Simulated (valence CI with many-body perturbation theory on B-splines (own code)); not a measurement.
# Ra65+: E2, M1 decay

Method: valence CI with perturbative core correlation (CI+MBPT): five valence electrons over a frozen Dirac-Fock core [Ar], radial functions for each j: 7 s, 7 p, 8 d, 6 f, 4 g, 1 h, with the one-electron correlation potential Σ1 (screened to all orders), the two-electron term Σ2, the three-electron term Σ3, Breit, model QED; selected single and double excitations, second order for the rest (own B-spline code, finite nucleus).

The last digits are not significant, and no measured levels were compared; by estimate large intervals hold to a few tenths of a per cent, small ones and those within an open d or f shell to about a per cent. The list stops below the first excitations out of the core. Only levels of the ground parity were solved; by the run's estimate the other parity begins above the list, which can be wrong where configurations are misplaced.

Lines 1 to 26 of 26 in falling wavelength, among levels below 2549600 cm⁻¹, chosen from the decays that carry over 1 % of a level's rate. Wavelengths and rates use the calculated energies. Electric multipoles are in the length gauge, E1 and E2 with the static RPA response of the core. S is in atomic units (e²a₀⁴ for E2 and M2, e²a₀⁶ for E3), for M1 in squared Bohr magnetons. Weak lines are less certain than strong ones. Lines between different terms over intervals too small for the method are left out, as are lines whose strength nearly cancels. The highest levels of a list are the least certain.

Levels are named by their leading jj configuration (3d3/2^4 stands for four electrons in 3d with j = 3/2), which in mixed levels can hold well under half, so a name can repeat and another be missing. Letters in brackets count levels of one name in rising energy.

```
λ vac (Å)                        Upper                        Lower  Type   A (s⁻¹)  S (a.u.)
    20600     (3d3/2^3 3d5/2^2) J=11/2  (3d3/2^3 3d5/2^2) J=7/2 [a]    E2  9.89e-11  3.93e-06
     1530      (3d3/2^3 3d5/2^2) J=9/2     (3d3/2^3 3d5/2^2) J=11/2    M1  1.92e+03  2.55e+00
     1424      (3d3/2^3 3d5/2^2) J=9/2  (3d3/2^3 3d5/2^2) J=7/2 [a]    M1  2.64e+03  2.83e+00
    692.5      (3d3/2^3 3d5/2^2) J=1/2  (3d3/2^3 3d5/2^2) J=3/2 [a]    M1  5.04e+04  1.24e+00
    447.5  (3d3/2^3 3d5/2^2) J=5/2 [b]  (3d3/2^3 3d5/2^2) J=5/2 [a]    M1  6.18e+04  1.23e+00
    304.2  (3d3/2^3 3d5/2^2) J=3/2 [b]  (3d3/2^3 3d5/2^2) J=3/2 [a]    M1  5.77e+04  2.41e-01
    216.2  (3d3/2^3 3d5/2^2) J=3/2 [b]  (3d3/2^3 3d5/2^2) J=5/2 [a]    M1  4.09e+04  6.13e-02
    90.93      (3d3/2^2 3d5/2^3) J=7/2  (3d3/2^3 3d5/2^2) J=7/2 [b]    M1  5.42e+05  1.21e-01
    87.70      (3d3/2^2 3d5/2^3) J=7/2  (3d3/2^3 3d5/2^2) J=5/2 [b]    M1  8.02e+06  1.60e+00
    87.67      (3d3/2^2 3d5/2^3) J=5/2  (3d3/2^3 3d5/2^2) J=3/2 [a]    M1  2.37e+06  3.56e-01
    85.74      (3d3/2^2 3d5/2^3) J=5/2  (3d3/2^3 3d5/2^2) J=7/2 [a]    M1  6.02e+06  8.44e-01
    84.89  (3d3/2^3 3d5/2^2) J=5/2 [a]        (3d3/2^4 3d5/2) J=5/2    M1  4.80e+07  6.53e+00
    84.70     (3d3/2^2 3d5/2^3) J=11/2      (3d3/2^3 3d5/2^2) J=9/2    M1  4.88e+06  1.32e+00
    84.36      (3d3/2^2 3d5/2^3) J=7/2      (3d3/2^3 3d5/2^2) J=9/2    M1  1.17e+07  2.08e+00
    80.26     (3d3/2^2 3d5/2^3) J=11/2     (3d3/2^3 3d5/2^2) J=11/2    M1  2.98e+07  6.85e+00
    79.64      (3d3/2^2 3d5/2^3) J=7/2  (3d3/2^3 3d5/2^2) J=7/2 [a]    M1  1.85e+07  2.77e+00
    78.46      (3d3/2^2 3d5/2^3) J=5/2  (3d3/2^3 3d5/2^2) J=5/2 [a]    M1  8.06e+07  8.66e+00
    77.75  (3d3/2^3 3d5/2^2) J=7/2 [a]        (3d3/2^4 3d5/2) J=5/2    M1  2.05e+07  2.85e+00
    76.23  (3d3/2^3 3d5/2^2) J=3/2 [a]        (3d3/2^4 3d5/2) J=5/2    M1  4.42e+07  2.90e+00
    73.73      (3d3/2^3 3d5/2^2) J=9/2        (3d3/2^4 3d5/2) J=5/2    E2  6.07e+03  1.18e-04
    73.33      (3d3/2^2 3d5/2^3) J=7/2  (3d3/2^3 3d5/2^2) J=5/2 [a]    M1  1.29e+07  1.51e+00
    71.35  (3d3/2^3 3d5/2^2) J=5/2 [b]        (3d3/2^4 3d5/2) J=5/2    M1  3.36e+05  2.71e-02
    71.35  (3d3/2^3 3d5/2^2) J=5/2 [b]        (3d3/2^4 3d5/2) J=5/2    E2  2.59e+04  2.56e-04
    69.35  (3d3/2^3 3d5/2^2) J=7/2 [b]        (3d3/2^4 3d5/2) J=5/2    M1  1.33e+06  1.32e-01
    68.67      (3d3/2^3 3d5/2^2) J=1/2        (3d3/2^4 3d5/2) J=5/2    E2  2.06e+04  5.62e-05
    60.95  (3d3/2^3 3d5/2^2) J=3/2 [b]        (3d3/2^4 3d5/2) J=5/2    M1  2.25e+06  7.56e-02
```

The run behind this took 1.7 min on one thread of Intel Xeon 6975P-C (Granite Rapids). The host was shared, so the time is rough.
